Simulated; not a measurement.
Reactions of C3H8AlCl, SMILES `[CH3][AlH][CH2]CCl`.

Gas-phase electronic energies from the program, PBE0-D4/def2-TZVP geometries. CCSD(T)/CBS adds triple-zeta CCSD(T) − MP2 to the extrapolated MP2 energy (def2 sets, frozen cores). This one scheme is used for every species. DFT in def2-TZVPP. For Se outer-core shells are correlated without core-valence functions, which leaves a few kJ/mol of doubt a bond. Scalar relativity is left out up to krypton. One conformer a species, not always the lowest. Close contacts that the SMILES don't draw, and that count in the energies: H···Al 1.98 Å in `[CH3][AlH][SiH2]S[SiH3]`.

```tsv
reaction	PBE-D4 (kJ/mol)	MP2/CBS(def2) (kJ/mol)	HF/CBS(def2) (kJ/mol)
`[CH3][AlH][CH2]CCl` + `FCS` → `[CH3][AlH][S]CF` + `CCCl`	-123	-129	-132
`[CH3][AlH][CH2]CCl` + `OC(F)([SiH3])[SeH]` → `[SiH3][AlH][CH2]CCl` + `CC(O)(F)[SeH]`	-24	-11	-26
`[CH3][AlH][CH2]CCl` + `[OH][AlH2]` → `[AlH2][O]CCCl` + `[CH3][AlH2]`	85	94	61
`[CH3][AlH][CH2]CCl` + `F[SiH3]` → `[CH3][AlH][CH2][SiH2]F` + `CCl`	-65	-67	-63
`[CH3][AlH][CH2]CCl` + `CBN` → `CB[NH][AlH][CH3]` + `CCCl`	-79	-92	-101
`[CH3][AlH][CH2]CCl` + `CCB(F)F` → `[F][AlH][CH2]CCl` + `CCB(C)F`	-39	-49	-42
`[CH3][AlH][CH2]CCl` + `[SiH3]S` → `[CH3][AlH][S][SiH3]` + `CCCl`	-136	-145	-144
`[CH3][AlH][CH2]CCl` + `C[SiH2]S[SiH3]` → `[CH3][AlH][SiH2]S[SiH3]` + `CCCCl`	0	22	39
`[CH3][AlH][CH2]CCl` + acetylene → `C#CCCCl` + `[CH3][AlH2]`	14	17	2
`[CH3][AlH][CH2]CCl` + H₂S → `[CH3][AlH][SH]` + `CCCl`	-130	-136	-143
```

Question: Give the CCSD(T)/CBS values in the same order. (Best estimate.)

Answer: Computed: -126, -19, 85, -66, -90, -45, -140, 15, 18, -133 kJ/mol.

Largest T1 diagnostic: 0.013, for `C#C`.

Wall-clock times of runs on species here (3 to 14 atoms): PBE-D4/def2-TZVPP single point (27 runs), 0.2 to 3.8 s each; PBE0-D4/def2-TZVPP single point (27 runs), 0.25 to 5 s each; PBE0-D4/def2-TZVP relaxation (27 runs), 0.6 to 76 s each; PBE0-D4/def2-TZVP vibrational analysis (20 runs), 2.9 s to 3.8 min each; CCSD(T)/def2-TZVPP single point (27 runs), 0.3 s to 14 min each. They ran on 2 to 4 threads of various AMD EPYC, Arm Neoverse and Intel Xeon processors (where recorded). Some hosts were shared, and the program was a development build.
